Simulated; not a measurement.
Consider the silylene formation by 1,1-elimination: `O[SiH2]C#[C][GeH2][OH]` → `C#[C][GeH2][OH]` + `O[SiH]`.

Isolated molecules relaxed with PBE0-D4/def2-TZVP; ΔE leaves out vibrations. CCSD(T)/CBS adds triple-zeta CCSD(T) − MP2 to the extrapolated MP2 energy (def2 sets, frozen cores). This one scheme is used for every species. For Ge outer-core shells are correlated without core-valence functions, which leaves a few kJ/mol of doubt a bond. Scalar relativity is left out up to krypton. Each species was taken in one conformer, which may not be the lowest.

| species | CCSD(T)/CBS(def2) energy (Eh) |
| --- | --- |
| `O[SiH2]C#[C][GeH2][OH]` | -2595.27571 |
| `C#[C][GeH2][OH]` | -2229.74950 |
| `O[SiH]` | -365.43832 |

**Question.** Work out ΔE.

**Answer.** ΔE = (-2229.74950) + (-365.43832) − (-2595.27571) = 0.08789 Eh = +2.39 eV.

Largest T1 diagnostic among the species: 0.016.

The D4 term adds +0.12 eV with B3LYP and +0.07 eV with PBE0; it sums over pairs of atoms, weighted by their polarisabilities, and B3LYP, whose exchange is more repulsive, gets the larger term. From PBE to PBE0 (25 % exact exchange), in def2-TZVPP and without D4, ΔE moves by +0.15 eV.

B3LYP here is the variant with VWN-RPA as its local correlation; programs differ in this.

Wall-clock times of runs on species here (4 to 12 atoms): PBE0-D4/def2-TZVPP single point (3 runs), 0.3 to 3.6 s each on 2 to 4 threads, plus one NVIDIA H100 GPU for one of the runs; PBE0-D4/def2-TZVP vibrational analysis (2 runs), 6 s to 2.4 min each on 2 to 4 threads. They ran on various AMD EPYC and Arm Neoverse processors. The hosts and some GPUs were shared, and the program was a development build.
